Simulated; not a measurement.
The berkelium ion Bk4+, configuration [Hg] 5f(up 4, down 4) 6p(up 2.5, down 2.5) (fractional occupations, a model configuration). Calculated with a radial shooting solver on a logarithmic mesh with Libxc functionals: scalar-relativistic Kohn-Sham, PBE, spin-polarised, spherical densities, finite nucleus; Fermi nuclear charge, rms radius 5.82 fm (estimated from 0.836 A^(1/3) + 0.57 fm).

X-ray form factor f0, the Fourier transform of the density (f0(0) = 93):

sin(theta)/lambda (1/angstrom),f0 (electrons)
0.05,92.177
0.1,89.838
0.15,86.331
0.2,82.106
0.25,77.599
0.3,73.142
0.4,65.085
0.5,58.430
0.6,52.936
0.8,44.300
1,37.803
1.25,31.566
1.5,26.548
2,19.187

Timing: the calculation behind this needed 0.32 s (wall time) on one thread (processor not recorded).
